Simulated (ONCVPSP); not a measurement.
# lawrencium: ONCV pseudisation with PBEsol, fully relativistic reference atom.

ONCVPSP 4.0.1 input, shortened (lines: element, Z, core and valence counts, functional; n l f; lmax; l rc ep ncon nbas qcut; lloc lpopt rc5 dvloc0; l nproj debl; icmod fcfact rcfact), PBEsol, fully relativistic:

```
  Lr 103.00   13    3  -116133      upf
    1    0    2.00
    2    0    2.00
    2    1    6.00
    3    0    2.00
    3    1    6.00
    3    2   10.00
    4    0    2.00
    4    1    6.00
    4    2   10.00
    4    3   14.00
    5    0    2.00
    5    1    6.00
    5    2   10.00
    5    3   14.00
    6    0    2.00
    6    1    6.00
    3
    0    1.90    0.00    4    7    7.30
    1    2.40    0.00    3    6    6.10
    2    2.40    0.14    4    9    3.30
    3    1.45    0.00    4    8   12.70
    4    5    0.95    2.00
    0    2    2.40
    1    2    0.50
    2    2    1.00
    3    1    1.40
    0    0.00    0.00
```

Open shells are filled in proportion to 2j + 1.

All-electron outer shells of the reference configuration (PBEsol, scalar-relativistic, ld1.x):

| shell | level (eV) | outermost node (bohr) | outermost maximum (bohr) |
| --- | --- | --- | --- |
| 6p | -55.47 | 0.72 | 1.32 |
| 5f | -37.58 | 0.35 | 0.76 |

(1) Is a potential produced?

## Answers

(1) No. ONCVPSP 4.0.1 stopped with "ERROR pspot: first pseudo wave function has node, program will stop": the optimised pseudo-wave of the first projector has a node, so the radial equation cannot be inverted for a potential. It happened in the d channel.

Cost: the ONCVPSP run behind this lasted 4.2 s of wall time on one thread (processor not recorded).
